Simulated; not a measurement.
Calculated with an electronic-structure code (gas phase, PBE0-D4/def2-TZVP geometries, no zero-point term in ΔE). CBS: MP2 limit from def2 TZ/QZ plus the TZ coupled-cluster correction, frozen cores. Functionals use def2-TZVPP. B3LYP here is the variant with VWN-RPA as its local correlation; programs differ in this. def2 core potentials past Kr. For Sb outer-core shells are correlated without core-valence functions, which leaves a few kJ/mol of doubt a bond. One conformer a species, not always the lowest.

Reaction (ligand exchange at the Si–C bond): `C[SiH2][CH2][SbH2]` + `OC(F)F` → `C[SiH2]OC(F)F` + `[CH3][SbH2]`

`C[SiH2][CH2][SbH2]`:

Cartesian coordinates in Å:
```
C 0.727 1.326 -1.134
Si -0.802 0.678 -0.269
C -0.358 -0.327 1.242
Sb 1.088 -1.894 0.824
H 1.327 1.941 -0.458
H 1.356 0.512 -1.501
H 0.450 1.944 -1.992
H -1.586 -0.179 -1.201
H -1.662 1.833 0.124
H 0.086 0.310 2.011
H -1.251 -0.792 1.662
H 0.120 -3.157 1.451
H 0.504 -2.196 -0.758
```

`OC(F)F`:

Z-matrix (Å, degrees):
```
C
F 1 1.355
F 1 1.355 2 105.7
O 1 1.346 2 111.4 3 -121.2
H 1 1.091 2 109.4 3 117.7
H 4 0.966 1 108.8 2 58.9
```

`C[SiH2]OC(F)F`:

```xyz
12

C     1.687    0.499    0.392
Si   -0.075    1.033    0.178
O    -1.147   -0.225    0.441
C    -1.444   -1.228   -0.399
F    -0.380   -1.525   -1.200
F    -1.716   -2.334    0.313
H     1.964   -0.240   -0.361
H     1.842    0.062    1.381
H     2.353    1.361    0.292
H    -0.313    1.577   -1.185
H    -0.472    2.033    1.197
H    -2.298   -1.012   -1.050
```

`[CH3][SbH2]`:

Cartesian coordinates in Å:
```
C 0.677 0.537 0.125
Sb -1.267 -0.341 0.477
H 0.550 1.601 -0.072
H 1.283 0.414 1.022
H 1.172 0.063 -0.720
H -0.702 -1.951 0.343
H -1.713 -0.323 -1.175
```

```json
{"level": "PBE-D4", "ΔE (kJ/mol)": "-70.4", "difference from CCSD(T)/CBS": "9.2"}
{"level": "r2SCAN-D4", "ΔE (kJ/mol)": "-83.2", "difference from CCSD(T)/CBS": "-3.6"}
{"level": "PBE0-D4", "ΔE (kJ/mol)": "-73.1", "difference from CCSD(T)/CBS": "6.5"}
{"level": "B3LYP-D4", "ΔE (kJ/mol)": "-84.4", "difference from CCSD(T)/CBS": "-4.8"}
{"level": "ωB97X-V", "ΔE (kJ/mol)": "-83.8", "difference from CCSD(T)/CBS": "-4.2"}
{"level": "ωB97M-V", "ΔE (kJ/mol)": "-82.4", "difference from CCSD(T)/CBS": "-2.8"}
{"level": "B2PLYP", "ΔE (kJ/mol)": "-88.5", "difference from CCSD(T)/CBS": "-8.9"}
{"level": "PBE", "ΔE (kJ/mol)": "-75.0", "difference from CCSD(T)/CBS": "4.6"}
{"level": "r2SCAN", "ΔE (kJ/mol)": "-84.3", "difference from CCSD(T)/CBS": "-4.7"}
{"level": "PBE0", "ΔE (kJ/mol)": "-77.3", "difference from CCSD(T)/CBS": "2.3"}
{"level": "B3LYP", "ΔE (kJ/mol)": "-92.1", "difference from CCSD(T)/CBS": "-12.5"}
{"level": "HF/def2-TZVPP", "ΔE (kJ/mol)": "-104.4", "difference from CCSD(T)/CBS": "-24.8"}
{"level": "MP2/def2-TZVPP", "ΔE (kJ/mol)": "-78.3", "difference from CCSD(T)/CBS": "1.3"}
{"level": "SCS-MP2/def2-TZVPP", "ΔE (kJ/mol)": "-83.9", "difference from CCSD(T)/CBS": "-4.3"}
{"level": "CCSD/def2-TZVPP", "ΔE (kJ/mol)": "-83.4", "difference from CCSD(T)/CBS": "-3.8"}
{"level": "CCSD(T)/def2-TZVPP", "ΔE (kJ/mol)": "-79.9", "difference from CCSD(T)/CBS": "-0.3"}
{"level": "HF/def2-QZVPP", "ΔE (kJ/mol)": "-105.7", "difference from CCSD(T)/CBS": "-26.1"}
{"level": "MP2/def2-QZVPP", "ΔE (kJ/mol)": "-78.5", "difference from CCSD(T)/CBS": "1.1"}
{"level": "SCS-MP2/def2-QZVPP", "ΔE (kJ/mol)": "-84.2", "difference from CCSD(T)/CBS": "-4.6"}
{"level": "HF/CBS(def2)", "ΔE (kJ/mol)": "-105.9", "difference from CCSD(T)/CBS": "-26.3"}
{"level": "MP2/CBS(def2)", "ΔE (kJ/mol)": "-78.0", "difference from CCSD(T)/CBS": "1.6"}
{"level": "CCSD/CBS(def2)", "ΔE (kJ/mol)": "-83.1", "difference from CCSD(T)/CBS": "-3.5"}
{"level": "CCSD(T)/CBS", "ΔE (kJ/mol)": "-79.6", "difference from CCSD(T)/CBS": "0"}
```

Largest T1 diagnostic among the species: 0.013.

In def2-TZVPP, CCSD(T) changes the Hartree–Fock value by +24.5 kJ/mol (the triples alone add +3.5 kJ/mol) and MP2 changes it by +26.2 kJ/mol. The D4 term adds +7.7 kJ/mol with B3LYP and +4.2 kJ/mol with PBE0; it sums over pairs of atoms, weighted by their polarisabilities, and B3LYP, whose exchange is more repulsive, gets the larger term.

CCSD(T)/CBS has its own doubt, a few kJ/mol and more with outer-core shells, so smaller differences from it don't rank the levels.

Wall times of runs on species here (6 to 13 atoms): PBE-D4/def2-TZVPP single point (4 runs), 1.3 to 3 s each; r2SCAN-D4/def2-TZVPP single point (4 runs), 2 to 5.5 s each; B97M-V/def2-TZVPP single point (3 runs), 3.4 to 6.5 s each; wB97M-V/def2-TZVPP single point (4 runs), 4.3 to 15 s each; PBE0-D4/def2-TZVP relaxation (4 runs), 7 to 96 s each; CCSD(T)/def2-TZVPP single point (4 runs), 18 s to 7 min each. They ran on 2 to 4 threads of Arm Neoverse V1 or Intel Xeon Platinum 8488C (where recorded). Some hosts were shared, and the program was a development build.
